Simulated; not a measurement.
Isolated molecules relaxed with PBE0-D4/def2-TZVP; ΔE leaves out vibrations. CCSD(T)/CBS is the MP2 limit (def2-TZVPP, def2-QZVPP) plus CCSD(T) − MP2 in def2-TZVPP, frozen cores. This one scheme is used for every species. Functionals use def2-TZVPP. For Br outer-core shells are correlated without core-valence functions, which leaves a few kJ/mol of doubt a bond. Scalar relativity is left out up to krypton. One conformer a species, not always the lowest. Close contacts that the SMILES don't draw, and that count in the energies: Br···B 2.28 Å in `BC(F)Br`.

`BC(F)Br` + `O=CO` → `BC(F)OC=O` + HBr  (substitution at a C–Br bond)

| level | ΔE (kcal/mol) |
| --- | --- |
| PBE-D4 | 14.6 |
| MP2/def2-TZVPP | 11.6 |
| HF/def2-QZVPP | 1.4 |
| MP2/def2-QZVPP | 11.9 |

Q: What does CCSD(T)/CBS give? (Best estimate.)

A: Computed: +10.0 kcal/mol. The listed levels differ from it by 4.6, 1.6, -8.6, 1.9 kcal/mol.

Largest T1 diagnostic among the species: 0.016.

From PBE to PBE0 (25 % exact exchange), in def2-TZVPP and without D4, ΔE moves by −2.4 kcal/mol. In def2-TZVPP, CCSD(T) changes the Hartree–Fock value by +7.9 kcal/mol (the triples alone add +1.7 kcal/mol) and MP2 changes it by +10.1 kcal/mol.

CCSD(T)/CBS has its own doubt, a few kJ/mol and more with outer-core shells, so smaller differences from it don't rank the levels.

Wall times of runs on species here (2 to 10 atoms): PBE-D4/def2-TZVPP single point (4 runs), 0.55 to 2.9 s each on 2 to 4 threads; CCSD(T)/def2-QZVPP single point (2 runs), 6.5 s to 8 min each on 2 threads. They ran on various AMD EPYC, Arm Neoverse and Intel Xeon processors. The hosts were shared, so the times are rough. The program was a development build.
